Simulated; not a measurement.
The same substitution along the group N, As, Sb.

Calculated with an electronic-structure code (gas phase, PBE0-D4/def2-TZVP geometries, no zero-point term in ΔE). CCSD(T)/CBS is the MP2 limit (def2-TZVPP, def2-QZVPP) plus CCSD(T) − MP2 in def2-TZVPP, frozen cores. This one scheme is used for every species. DFT in def2-TZVPP. Elements past krypton have def2 core potentials. For As, Sb outer-core shells are correlated without core-valence functions, which leaves a few kJ/mol of doubt a bond. Scalar relativity is left out up to krypton. Each species was taken in one conformer, which may not be the lowest.

| reaction | CCSD(T)/CBS(def2) (kJ/mol) |
| --- | --- |
| `CCN[SiH3]` + `O=CO` → `COC=O` + `CN[SiH3]` | 50 |
| `CC[AsH][SiH3]` + `O=CO` → `COC=O` + `C[AsH][SiH3]` | 39 |
| `C[CH2][SbH][SiH3]` + `O=CO` → `COC=O` + `[CH3][SbH][SiH3]` | ? |

Fill in the missing values. (Best estimate.)

The calculation gave: `C[CH2][SbH][SiH3]` + `O=CO` → `COC=O` + `[CH3][SbH][SiH3]`: +36.0 kJ/mol.

Largest T1 diagnostic: 0.016, for `O=CO`.

Wall times of runs on species here (5 to 13 atoms): PBE0-D4/def2-TZVPP single point (8 runs), 1.6 to 10 s each on 2 to 4 threads; CCSD(T)/def2-QZVPP single point, 8 min on 2 threads. They ran on AMD EPYC or Arm Neoverse V2 (where recorded). Some hosts were shared, so the times are rough. The program was a development build.
